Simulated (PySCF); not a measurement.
Members of one series of related molecules.

All values: B3LYP/def2-SVPD (PySCF) at PBE0-D3(BJ)/def2-SVP geometries, gas phase, one conformer each. Core orbitals are frozen in the response; Δα² is half the sum of the squared differences of the principal polarisabilities. The calculation is non-relativistic, for germanium too.

Question: Rank by mean static polarisability, highest first.
A. `N[CH2][GeH]1[CH2]CC[CH2]1`
B. `C[C](=O)[GeH]1[CH2]CC[CH2]1`
C. `O=[C]([GeH]1[CH2]CC[CH2]1)N`
D. `C[C](=S)[GeH]1[CH2]CC[CH2]1`
E. `[SiH3][S][GeH]1[CH2]CC[CH2]1`
F. `[SiH3][NH][GeH]1[CH2]CC[CH2]1`

Answer: E (18.82 Å³), D (18.36 Å³), F (16.59 Å³), B (15.67 Å³), C (15.13 Å³), A (14.77 Å³).

Question: Rank by HOMO–LUMO gap, highest first.
A. `C[C](=O)[GeH]1[CH2]CC[CH2]1`
B. `C[C](=S)[GeH]1[CH2]CC[CH2]1`
C. `N[CH2][GeH]1[CH2]CC[CH2]1`
D. `[SiH3][NH][GeH]1[CH2]CC[CH2]1`

Answer: D (6.62 eV), C (6.36 eV), A (5.16 eV), B (3.52 eV).

Question: Rank by vertical ionisation energy (ΔSCF), lowest first.
A. `C[C](=S)[GeH]1[CH2]CC[CH2]1`
B. `N[CH2][GeH]1[CH2]CC[CH2]1`
C. `C[C](=O)[GeH]1[CH2]CC[CH2]1`
D. `[CH2]1CC[CH2][GeH]1[S][SiH3]`

Answer: A (8.05 eV), B (8.29 eV), C (8.52 eV), D (8.78 eV).

All values together:

```tsv
SMILES	formula	μ (D)	HOMO (eV)	LUMO (eV)	α (Å³)	Δα (Å³)	electrons	α per electron (Å³)	ΔSCF removal energy (eV)
N[CH2][GeH]1[CH2]CC[CH2]1	C5H13GeN	1.06	-6.11	0.24	14.77	4.04	82	0.180	8.29
[SiH3][S][GeH]1[CH2]CC[CH2]1	C4H12GeSSi	1.99	-6.81	-0.25	18.82	6.59	98	0.192	8.78
C[C](=S)[GeH]1[CH2]CC[CH2]1	C6H12GeS	1.99	-5.97	-2.45	18.36	5.29	96	0.191	8.05
[SiH3][NH][GeH]1[CH2]CC[CH2]1	C4H13GeNSi	1.67	-6.61	0.01	16.59	5.28	90	0.184	8.46
N[C](=O)[GeH]1[CH2]CC[CH2]1	C5H11GeNO	2.94	-6.62	-0.35	15.13	4.58	88	0.172	8.76
C[C](=O)[GeH]1[CH2]CC[CH2]1	C6H12GeO	2.09	-6.43	-1.26	15.67	4.59	88	0.178	8.52
```

Conformers: `[NH2:1][CH2:2][GeH:3]1[CH2:4][CH2:5][CH2:6][CH2:7]1` with H–N1–C2–Ge3 -58° and 59°, N1–C2–Ge3–C4 -68°, C2–Ge3–C4–C5 -134°, Ge3–C4–C5–C6 37°, C4–C5–C6–C7 -52°, C5–C6–C7–Ge3 38°; `[SiH3:1][S:2][GeH:3]1[CH2:4][CH2:5][CH2:6][CH2:7]1` with Si1–S2–Ge3–C4 -171°, S2–Ge3–C4–C5 99°, Ge3–C4–C5–C6 39°, C4–C5–C6–C7 -53°, C5–C6–C7–Ge3 36°; `[CH3:1][C:2](=[S:3])[GeH:4]1[CH2:5][CH2:6][CH2:7][CH2:8]1` with C1–C2–Ge4–C5 -128°, C2–Ge4–C5–C6 -126°, Ge4–C5–C6–C7 37°, C5–C6–C7–C8 -53°, C6–C7–C8–Ge4 39°; `[SiH3:1][NH:2][GeH:3]1[CH2:4][CH2:5][CH2:6][CH2:7]1` with Si1–N2–Ge3–C4 104°, N2–Ge3–C4–C5 101°, Ge3–C4–C5–C6 38°, C4–C5–C6–C7 -51°, C5–C6–C7–Ge3 36°; `[NH2:1][C:2](=[O:3])[GeH:4]1[CH2:5][CH2:6][CH2:7][CH2:8]1` with H–N1–C2–O3 -179° and -1°, N1–C2–Ge4–C5 -133°, C2–Ge4–C5–C6 -121°, Ge4–C5–C6–C7 35°, C5–C6–C7–C8 -53°, C6–C7–C8–Ge4 40°; `[CH3:1][C:2](=[O:3])[GeH:4]1[CH2:5][CH2:6][CH2:7][CH2:8]1` with C1–C2–Ge4–C5 -141°, C2–Ge4–C5–C6 -123°, Ge4–C5–C6–C7 35°, C5–C6–C7–C8 -52°, C6–C7–C8–Ge4 39°.

By how much does the ΔSCF value exceed −ε(HOMO) over the species that have both?

By 1.85 to 2.17 eV, 2.05 eV on average, over 6 species.

Timing: 6 timed runs behind this (TDDFT B3LYP/def2-SVPD; inputs of 19 to 20 atoms) took 1.9 to 11 min of wall time each (median 7.1 min), on one thread of various AMD EPYC, Arm Neoverse and Intel Xeon processors. The hosts were shared, so the times are rough.
